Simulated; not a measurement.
The tin ion Sn3+, configuration [Kr] 4d9 5s1 4f1 (not the ground configuration).

Method: scalar-relativistic Kohn-Sham, PBEsol, spin-polarised, spherical densities, finite nucleus; open shells are filled with parallel spins first (spin-orbit coupling, left out, can overturn this in heavy ions); Fermi nuclear charge, rms radius 4.6519 fm; computed with a radial shooting solver on a logarithmic mesh with Libxc functionals.

Energy parts (Ry):
| part | energy |
|---|---|
| total | -12341.32105 |
| kinetic | 12884.08904 |
| electron-nucleus | -29715.01453 |
| Hartree | 4811.00936 |
| exchange-correlation | -321.40492 |

Orbitals (lengths in bohr, moments of r in powers of bohr):
orbital,occ.,eigenvalue (Ry),<1/r>,<r^4>
1s up,1,-2134.281,53.06,3.411e-06
1s down,1,-2134.277,53.06,3.410e-06
2s up,1,-324.7967,12.11,0.0005932
2s down,1,-324.7752,12.11,0.0005932
2p up,3,-291.9442,11.64,0.0004265
2p down,3,-291.9269,11.64,0.0004265
3s up,1,-65.05958,4.300,0.02651
3s down,1,-65.04435,4.300,0.02649
3p up,3,-54.32458,4.095,0.02803
3p down,3,-54.30796,4.095,0.02800
3d up,5,-37.78818,3.866,0.02547
3d down,5,-37.76637,3.866,0.02544
4s up,1,-12.74150,1.705,0.8346
4s down,1,-12.66161,1.706,0.8299
4p up,3,-9.47270,1.552,1.190
4p down,3,-9.38865,1.555,1.178
4d up,5,-4.70663,1.258,2.950
4d down,4,-4.60791,1.265,2.860
5s up,1,-3.02832,0.6404,30.96
5s down,0,-2.86245,0.6421,30.85
4f up,1,-0.95570,0.4051,266.1

The highest occupied level is 4f up at -13.003 eV. The configuration is held as typed, so some empty levels lie below it. Summed over all electrons, <r^2> = 37.57 bohr^2, which gives a Langevin (diamagnetic) susceptibility term of -29.8 x 10^-6 cm^3/mol.

Time and hardware: the run behind this took 0.33 s of wall time on one thread (processor not recorded).
